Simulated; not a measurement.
`[CH3][Al]([CH3])[CH2]Cl` + `CC[SiH3]` → `CC([SiH3])CCl` + `[CH3][AlH][CH3]`  (formal exchange of groups at a C–Al bond)

Computed with an electronic-structure code on PBE0-D4/def2-TZVP structures; ΔE is electronic, products minus reactants. CCSD(T)/CBS is the MP2 limit (def2-TZVPP, def2-QZVPP) plus CCSD(T) − MP2 in def2-TZVPP, frozen cores. DFT in def2-TZVPP. B3LYP here is the variant with VWN-RPA as its local correlation; programs differ in this. Each species was taken in one conformer, which may not be the lowest. Close contacts that the SMILES don't draw, and that count in the energies: Cl···Al 2.50 Å in `[CH3][Al]([CH3])[CH2]Cl`.

```
             level  ΔE (kJ/mol)  difference from CCSD(T)/CBS
            PBE-D4         47.7                          3.0
         r2SCAN-D4         52.1                          7.4
           PBE0-D4         46.1                          1.4
          B3LYP-D4         45.8                          1.1
           ωB97X-V         42.5                         -2.2
           ωB97M-V         47.6                          2.9
               PBE         49.7                          5.0
            r2SCAN         52.6                          7.9
              PBE0         47.7                          3.0
             B3LYP         49.2                          4.5
     HF/def2-TZVPP         41.3                         -3.4
SCS-MP2/def2-TZVPP         41.4                         -3.3
   CCSD/def2-TZVPP         43.4                         -1.3
CCSD(T)/def2-TZVPP         44.2                         -0.5
SCS-MP2/def2-QZVPP         41.8                         -2.9
     MP2/CBS(def2)         43.0                         -1.7
       CCSD(T)/CBS         44.7                            0
```

Largest T1 diagnostic among the species: 0.010.

The D4 term adds −3.4 kJ/mol with B3LYP and −1.6 kJ/mol with PBE0; it sums over pairs of atoms, weighted by their polarisabilities, and B3LYP, whose exchange is more repulsive, gets the larger term.

CCSD(T)/CBS has its own doubt, a few kJ/mol and more with outer-core shells, so smaller differences from it don't rank the levels.

Wall times of runs on species here (10 to 14 atoms): PBE-D4/def2-TZVPP single point (4 runs), 2.5 to 3 s each; B3LYP-D4/def2-TZVPP single point (4 runs), 4.2 to 6.5 s each; wB97X-V/def2-TZVPP single point (4 runs), 7 to 9.5 s each; wB97M-V/def2-TZVPP single point (4 runs), 11 to 14 s each; MP2/def2-QZVPP single point (4 runs), 18 to 34 s each; CCSD(T)/def2-TZVPP single point (4 runs), 42 s to 11 min each. They ran on 2 to 4 threads of Arm Neoverse V2 (where recorded). Some hosts were shared with other jobs. The program was a development build.
